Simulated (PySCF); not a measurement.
## From orbital energies to excitation energies

Species: C4H11NOSi.
SMILES: `C=N[SiH2]OC(C)C`

Theory: TDDFT PBE0/def2-SVPD, vertical, gas phase, core orbitals frozen in the response (PySCF). Isolated species at its GFN2-xTB geometry (one conformer only). Torsions of this conformer, `[CH2:1]=[N:2][SiH2:3][O:4][CH:5]([CH3:6])[CH3:7]`: C1–N2–Si3–O4 128°, N2–Si3–O4–C5 62°, Si3–O4–C5–C6 -84°.

Orbital energies (eV): HOMO-3 -9.31, HOMO-2 -8.45, HOMO-1 -8.16, HOMO -7.04, LUMO -0.95, LUMO+1 0.70, LUMO+2 0.87.

Computed singlets:

```
state  E (eV)       f
   S1    4.00  0.0004
   S2    6.11  0.0022
   S3    6.43  0.0057
   S4    6.55   0.076
   S5    6.85   0.023
   S6    7.33  0.0044
   S7    7.41   0.099
   S8    7.59   0.028
```

Task: Assign a leading configuration to S1, S2, S3, S4 and S5 and set E beside the orbital difference Δε.

Result: 

```
state  leading configuration  weight  Δε (eV)  E (eV)  E − Δε (eV)       f  other configurations
   S1              HOMO→LUMO    0.99     6.09    4.00        -2.09  0.0004                     –
   S2            HOMO-1→LUMO    0.98     7.21    6.11        -1.10  0.0022                     –
   S3            HOMO→LUMO+1    0.90     7.74    6.43        -1.31  0.0057                     –
   S4            HOMO-2→LUMO    0.90     7.50    6.55        -0.94   0.076                     –
   S5            HOMO→LUMO+2    0.73     7.91    6.85        -1.06   0.023           H→L+3 (24%)
```

E − Δε runs from -2.09 to -0.94 eV. By orbital difference alone the order would be S1, S2, S4, S3, S5.

H and L stand for HOMO and LUMO. The other states: S6 7.33 eV, f 0.0044, H-3→L (58%), H→L+3 (18%); S7 7.41 eV, f 0.099, H→L+3 (38%), H-3→L (32%), H→L+2 (14%); S8 7.59 eV, f 0.028, H→L+5 (80%), H→L+3 (9%).

Task: Which computed triplets share their leading configuration (75% or more) with a singlet, and how far apart are the partners?

Result: 

```csv
configuration,triplet,E(T) (eV),singlet,E(S) (eV),E(S) − E(T) (eV)
HOMO→LUMO,T1,3.36,S1,4.00,+0.63
HOMO-1→LUMO,T3,5.98,S2,6.11,+0.13
```

The 3 triplets are Tamm–Dancoff values, the singlets full response.

Summed over the main configurations (up to three a state, each over 8%) of all 8 singlets, the electron leaves HOMO with weight 4.45, HOMO-1 with weight 0.98, HOMO-3 with weight 0.90 and HOMO-2 with weight 0.90.

Timing: the TDDFT PBE0/def2-SVPD run behind this (18 atoms in its input) needed 99 s of wall time on one thread of Arm Neoverse N1, with a peak memory of 0.88 GiB. The host was shared with other jobs.
